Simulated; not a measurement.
PBE against B3LYP (VWN5) for W(O)2F, multiplicity 2. Each level is taken at its own relaxed geometries (where no basis is named, def2-TZVP with def2 ECPs; DFT functionals carry a dispersion term only where D3 is named).

The structure compared is the lowest at B3LYP (VWN5) among those that both levels reach and that pass the checks made (modes over 15 cm⁻¹, clear bonding, no singlet with degenerate open orbitals and, where defined, T1 under 0.022 for singlets or 0.03 for open shells and <S²> within 0.1 of the pure value). Its geometry at B3LYP (VWN5):

```xyz
4

W      0.0724     0.1877     0.1183
O      1.5673    -0.4012    -0.4698
O     -0.4894    -0.7894     1.4055
F     -1.1504     1.0029    -1.0540
```
Charge 0, spin multiplicity 2.

```json
[
 {"quantity": "mean F–W bond (Å)", "PBE": "1.881", "B3LYP (VWN5)": "1.880", "PBE − B3LYP (VWN5)": "+0.001"},
 {"quantity": "mean O–W bond (Å)", "PBE": "1.718", "B3LYP (VWN5)": "1.711", "PBE − B3LYP (VWN5)": "+0.007"},
 {"quantity": "highest mode (cm⁻¹)", "PBE": "1006", "B3LYP (VWN5)": "1037", "PBE − B3LYP (VWN5)": "-31"},
 {"quantity": "harmonic zero-point energy (kcal/mol)", "PBE": "4.71", "B3LYP (VWN5)": "4.78", "PBE − B3LYP (VWN5)": "-0.07"}
]
```

The ab initio and DFT runs are unrestricted. Only some starts were tried; other isomers or loose complexes may lie lower. Modes are matched by rank, not by symmetry. 

B3LYP (VWN5) is itself an approximate functional, so these are differences between two approximations. Differences are taken before rounding.
Like structures have the same bonds, angles within 12° and torsions within 30°; open shells and d-metal species must also agree within 0.045 Å and 12 % in the top mode, and such a diatomic may not be both longer by over 0.015 Å and stiffer by over 3 % at one level, to screen out the grossest mismatches of electronic state.
Spin–orbit coupling is left out, which matters for heavy atoms. The multiplicity was held at 2; other spin states were not compared, and one may lie lower.
Bonds are judged by distance (1.2 times the sum of covalent radii, 1.32 for bridging hydrogen, 1.5 where pieces are held stiffly; atoms across a flat four-ring of two O, N, S or halogen bridges, and doubly bridged s-block atoms, are not joined).
